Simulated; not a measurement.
V3+, configuration [Ar] 3d2 (the NIST ground configuration). Method: non-relativistic Kohn-Sham, PBE, spin-unpolarised, spherical densities, point nucleus; computed with a radial shooting solver on a logarithmic mesh with Libxc functionals.

Local quantities along the radius. ELF = 1/(1 + alpha^2) is the electron localisation function; alpha = (tau - tau_W)/tau_unif compares the Pauli kinetic energy density with that of the uniform gas; -r V(r) is the screened charge that the Kohn-Sham potential presents (atomic units); s = |grad rho|/(2 (3 pi^2)^(1/3) rho^(4/3)) is the reduced gradient; r v_xc is r times the local exchange-correlation potential (hartree bohr).

r (bohr)    ELF    alpha  -r V(r)       s   r v_xc
0.004819  1.000  0.01588    22.66  0.3974  -0.1237
0.006275  1.000  0.01738    22.55  0.4062  -0.1484
0.008171  1.000  0.01956    22.40  0.4178  -0.1788
0.01064   0.999  0.02282    22.21  0.4334  -0.2157
0.01397   0.999  0.02811    21.95  0.4550  -0.2607
0.01819   0.999  0.03665    21.63  0.4836  -0.3107
0.02368   0.997  0.05180    21.23  0.5226  -0.3652
0.03083   0.993  0.08113    20.72  0.5756  -0.4202
0.04015   0.980   0.1442    20.10  0.6459  -0.4698
0.05228   0.920   0.2942    19.34  0.7303  -0.5064
0.06808   0.695   0.6619    18.44  0.7945  -0.5257
0.08864   0.357    1.341    17.38  0.7286  -0.5312
0.1154    0.278    1.612    16.17  0.4693  -0.5514
0.1503    0.493    1.014    14.88  0.2977  -0.6743
0.1957    0.760   0.5618    13.48  0.3509  -0.8097
0.2548    0.841   0.4344    11.99  0.5252  -0.8737
0.3345    0.706   0.6452    10.44  0.7888  -0.8283
0.4356    0.212    1.930    8.939  0.8820  -0.7143
0.5672    0.195    2.030    7.535  0.3215  -0.7157
0.7385    0.688   0.6737    6.361  0.2693  -0.9438
0.9616    0.830   0.4533    5.265  0.5249   -1.028
1.252     0.741   0.5908    4.418  0.8960  -0.9323
1.63      0.403    1.217    3.856   1.530  -0.7147
2.123     0.071    3.612    3.571   2.735  -0.5410
2.765     0.006    12.66    3.425   5.279  -0.4204
3.6       0.000    48.24    3.257   12.09  -0.2571
4.687     0.000    262.3    3.113   36.64  -0.1130

On this mesh the ELF has minima near r = 0.10, 0.50 bohr, which separate the shells, and maxima near 0.25 (0.84), 0.96 (0.83).

Self-consistent cycle (total energy in hartree, residual of the potential): 1: -939.506513, 5e+00; 2: -941.017263, 3e+00; 3: -941.704216, 2e-01; 4: -941.707257, 2e-01; 5: -941.711621, 1e-02; 6: -941.711643, 1e-03; 7: -941.711643, 2e-04; 8: -941.711643, 5e-06; 9: -941.711643, 2e-06; 10: -941.711643, 9e-07; 11: -941.711643, 3e-07; 12: -941.711643, 8e-08; 13: -941.711643, 5e-09; 14: -941.711643, 4e-10.

The run behind this took 0.11 s of wall time on one thread of Arm Neoverse N1. The host was shared, so the time is rough.
